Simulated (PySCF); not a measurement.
# Unknowns

Level of theory: GFN2-xTB geometry, GIAO PBE0/pcSseg-1 shieldings, J: B3LYP/pcJ-1 (spin–dipole term left out of most H,H and C,H couplings), in PySCF 2.14.0 with density-fitted response routines (a single conformation, fast rotation and ring inversion assumed for equivalent nuclei, gas phase, non-relativistic Hamiltonian).

δ = σ(ref) − σ, references computed at the same level: TMS for $^{1}$H, $^{13}$C. Multiplet labels drop J under 1 Hz and among equivalent protons, and merge close values. Unscaled 3J(H,H) run several per cent high. Where no couplings were computed, multiplicities follow the n + 1 count of equivalent neighbours, and m marks all less simple cases (inequivalent or close neighbours, rings, F or P nearby). Shifts are as computed. Against solution values, carbons near 30 ppm lie about +3 ppm off and those near 130 ppm about +5 ppm. Of 1211 compounds with measured shifts, 218 miss one by over three times the rms of a fit or turn the order of signals round; such compounds aren't used in these exercises. OH and NH positions are gas-phase values without hydrogen bonding to other molecules.

Question: C6H8N2O. $^{1}$H NMR (600 MHz, computed): δ 7.60 (s, 1H), 3.79 (s, 2H), 2.10 (s, 3H), 0.96 (br s, 2H). $^{13}$C{$^{1}$H} NMR (computed): δ 179.9 (C), 138.2 (CH), 108.8 (C), 87.7 (C), 36.1 (CH2), 27.0 (CH3). Give a structure.

Answer: `CC(=O)/N=C/C#CCN`. Rings plus π bonds: 4 (no ring in the answer). 6 carbon signals for 6 carbons: no two carbons are equivalent. Carbon types of the structure: 3 × C, 1 × CH, 1 × CH2, 1 × CH3, leaving 2 H on heteroatoms. δC 179.9: amide carbonyl carbon; lone-pair donation from the attached heteroatom keeps it upfield of a ketone carbonyl. δC 138.2: C=N carbon. δC 108.8, 87.7: alkyne carbon. δH 3.79: hydrogen on a propargylic sp3 CH2 bonded to N; its carbon carries N, hence the downfield position.

This is the structure that produced the data.

Question: C3H8N2. $^{1}$H NMR (600 MHz, computed): δ 6.22 (q, J = 5.9 Hz, 1H), 4.43 (br s, 1H), 3.28 (s, 3H), 1.61 (d, J = 5.9 Hz, 3H). $^{13}$C{$^{1}$H} NMR (computed): δ 126.6, 41.1, 12.2. Give a structure.

Answer: SMILES C/C=N\NC. Rings plus π bonds: 1 (no ring in the answer). 3 carbon signals for 3 carbons: no two carbons are equivalent. Carbon types of the structure: 1 × CH, 2 × CH3, leaving 1 H on heteroatoms. δC 126.6: C=N carbon. δC 12.2: methyl carbon; aliphatic region, no heteroatom directly attached. δH 4.43: hydrogen on a nitrogen bonded to O or N; labile proton, position sensitive to the medium. δH 3.28: hydrogen on a methyl carbon bonded to N; its carbon carries N, which withdraws density. The protons at 1.61 and 6.22 share a coupling of 5.9 Hz (vicinal).

The data come from this structure; uniqueness wasn't tested.

Wall time of the runs: PBE0/pcSseg-1 NMR shielding (2 runs, 13 to 17 atoms), 29 to 37 s each; B3LYP/pcJ-1 indirect spin-spin coupling (13 atoms), 66 s. They ran on one thread of Arm Neoverse V1 (where recorded). Each time covers all that its run computed. Some hosts were shared, so the times are rough.
